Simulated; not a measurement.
All-electron atom: Md+ in [Rn] 5f13 6d0.5 7s0.5 (fractional occupations, a model configuration).

Calculated with a radial shooting solver on a logarithmic mesh with Libxc functionals: scalar-relativistic Kohn-Sham, BLYP, spin-polarised, spherical densities, finite nucleus; open shells are filled with parallel spins first (spin-orbit coupling, left out, can overturn this in heavy ions); Fermi nuclear charge, rms radius 5.89 fm (estimated from 0.836 A^(1/3) + 0.57 fm).

Energy parts (hartree):
| part | energy |
|---|---|
| total | -35609.5019 |
| kinetic | 43752.5872 |
| electron-nucleus | -91859.7842 |
| Hartree | 13059.8116 |
| exchange-correlation | -562.1165 |

Orbitals (lengths in bohr, moments of r in powers of bohr):
1s up: occ. 1; eigenvalue (hartree) -5373.750; <r> 0.01181
1s down: occ. 1; eigenvalue (hartree) -5373.750; <r> 0.01181
2s up: occ. 1; eigenvalue (hartree) -1042.883; <r> 0.04950
2s down: occ. 1; eigenvalue (hartree) -1042.882; <r> 0.04950
2p up: occ. 3; eigenvalue (hartree) -834.4300; <r> 0.04750
2p down: occ. 3; eigenvalue (hartree) -834.4295; <r> 0.04750
3s up: occ. 1; eigenvalue (hartree) -271.0226; <r> 0.1281
3s down: occ. 1; eigenvalue (hartree) -271.0172; <r> 0.1281
3p up: occ. 3; eigenvalue (hartree) -214.3595; <r> 0.1346
3p down: occ. 3; eigenvalue (hartree) -214.3537; <r> 0.1346
3d up: occ. 5; eigenvalue (hartree) -172.0992; <r> 0.1231
3d down: occ. 5; eigenvalue (hartree) -172.0945; <r> 0.1231
4s up: occ. 1; eigenvalue (hartree) -72.73132; <r> 0.2748
4s down: occ. 1; eigenvalue (hartree) -72.72767; <r> 0.2748
4p up: occ. 3; eigenvalue (hartree) -54.29612; <r> 0.3003
4p down: occ. 3; eigenvalue (hartree) -54.29308; <r> 0.3003
4d up: occ. 5; eigenvalue (hartree) -38.19419; <r> 0.3102
4d down: occ. 5; eigenvalue (hartree) -38.19076; <r> 0.3102
4f up: occ. 7; eigenvalue (hartree) -22.01357; <r> 0.2995
4f down: occ. 7; eigenvalue (hartree) -22.00826; <r> 0.2995
5s up: occ. 1; eigenvalue (hartree) -16.91400; <r> 0.5560
5s down: occ. 1; eigenvalue (hartree) -16.89789; <r> 0.5558
5p up: occ. 3; eigenvalue (hartree) -10.98113; <r> 0.6320
5p down: occ. 3; eigenvalue (hartree) -10.96094; <r> 0.6318
5d up: occ. 5; eigenvalue (hartree) -5.44309; <r> 0.7293
5d down: occ. 5; eigenvalue (hartree) -5.42017; <r> 0.7291
6s up: occ. 1; eigenvalue (hartree) -2.50979; <r> 1.229
6s down: occ. 1; eigenvalue (hartree) -2.48865; <r> 1.230
6p up: occ. 3; eigenvalue (hartree) -1.17105; <r> 1.587
6p down: occ. 3; eigenvalue (hartree) -1.15195; <r> 1.587
5f up: occ. 7; eigenvalue (hartree) -0.44071; <r> 1.087
5f down: occ. 6; eigenvalue (hartree) -0.41757; <r> 1.089
7s up: occ. 0.5; eigenvalue (hartree) -0.35993; <r> 3.447
7s down: occ. 0; eigenvalue (hartree) -0.34201; <r> 3.478
6d up: occ. 0.5; eigenvalue (hartree) -0.22481; <r> 3.091
6d down: occ. 0; eigenvalue (hartree) -0.20704; <r> 3.138

The highest occupied level is 6d up at -6.118 eV. The configuration is held as typed, so some empty levels lie below it. The spin density at the nucleus is 166.4 e/bohr^3 (1s 0.5, 2s -0.9, 3s -5.5, 4s 5.4, 5s -17.6, 6s 8.3, 7s 176.2). Summed over all electrons, <r^2> = 65.29 bohr^2, which gives a Langevin (diamagnetic) susceptibility term of -51.7 x 10^-6 cm^3/mol. The electron density at the nucleus is 1.497e+07 e/bohr^3 (large components only). Spin moment in Bohr magnetons: 2.

Timing: the calculation behind this needed 0.44 s (wall time) on one thread (processor not recorded).
